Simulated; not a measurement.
```xyz
10

O     1.673   -0.898    0.826
C     0.364   -0.474    0.569
N     0.257    0.075   -0.761
As   -1.291    0.967   -1.243
H     2.252   -0.153    0.639
H    -0.265   -1.360    0.730
H     0.038    0.306    1.270
H     0.492   -0.622   -1.459
H    -1.196    2.003   -0.129
H    -2.324    0.155   -0.441
```

The species carries charge 0 and has multiplicity 1.

**Question.** List the PBE0/def2-TZVPP orbital energies in eV. (Best estimate.)

**Answer.** The program gave: Occupied: -11598.55, -1469.07, -1312.53, -1312.51, -1312.48, -522.73, -391.46, -280.20, -192.44, -139.16, -139.11, -138.99, -45.61, -45.59, -45.50, -45.46, -45.41, -29.06, -24.66, -18.72, -17.26, -15.08, -12.95, -12.68, -11.73, -10.35, -9.90, -8.47, -7.65, -7.27. Lowest empty: -0.01, 0.84, 1.20, 1.66, 2.20, 2.67, 3.51, 4.36.
